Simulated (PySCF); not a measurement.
O$_{2}$Ti (SMILES [O]=[Ti]=[O]), singlet, geometry from GFN2-xTB (such geometries of metal compounds can be far from the true shape).

Input for PySCF:
```python
from pyscf import gto, scf

mol = gto.Mole()
mol.atom = '''
    Ti    0.238994    0.045731    0.286556
    O     0.695269    0.116723   -1.276621
    O    -1.352503   -0.242482    0.488593
'''
mol.basis = '3-21g'
mol.charge = 0
mol.spin = 0
mol.verbose = 4
mol.build()

mf = scf.RHF(mol)
mf.kernel()
```

Q: What is the computed nuclear repulsion energy (HF/3-21G (PySCF))?

A: 126.6973 Eh

Q: Estimate the HOMO energy that HF/3-21G returns for this input.

A: -10.25 eV

Q: What is the computed HOMO-LUMO gap (HF/3-21G)?

A: 9.43 eV

Q: What number of basis functions does HF/3-21G give?

A: 45

Q: Predict the total energy from HF/3-21G.

A: -993.1271 Eh

Q: Predict the Mulliken (on the basis functions themselves) charges in atom order from HF/3-21G.

A: Ti1 1.37, O2 -0.68, O3 -0.68
